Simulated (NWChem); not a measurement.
Molecule: CH$_{6}$AlAsO; SMILES [CH3][Al]([OH])[AsH2]

```xyz
10

Al     0.0493     1.0260    -0.0036
As    -0.0252    -1.4220     0.0471
H      1.0499    -1.5125    -1.0419
H     -1.1651    -1.4497    -0.9824
C     -1.5256     2.2074     0.0282
H     -1.6336     2.7387    -0.9271
H     -1.4456     2.9709     0.8129
H     -2.4548     1.6511     0.1983
O      1.6478     1.6660     0.0243
H      1.8111     2.6168     0.0695
```
Atoms are numbered in this order, from 1.

Program: NWChem. All runs use the structure optimised with B3LYP/6-31G* (spherical d). Total energies compare along this basis series because the functional is fixed.

```json
[
 {"level": "PBE0/cc-pVDZ", "basis functions": "103", "energy (Ha)": "-2594.7700", "highest occupied level (eV)": "-6.87", "orbital gap (eV)": "6.43", "dipole (D)": "2.39"},
 {"level": "PBE0/aug-cc-pVDZ", "basis functions": "163", "energy (Ha)": "-2594.7885", "highest occupied level (eV)": "-7.00", "orbital gap (eV)": "?", "dipole (D)": "?"},
 {"level": "PBE0/cc-pVTZ", "basis functions": "221", "energy (Ha)": "-2594.9009", "highest occupied level (eV)": "-6.96", "orbital gap (eV)": "6.41", "dipole (D)": "2.25"}
]
```

Task: What belongs in the gaps?

Result: 
- PBE0/aug-cc-pVDZ, orbital gap (eV): 6.28
- PBE0/aug-cc-pVDZ, dipole (D): 2.20
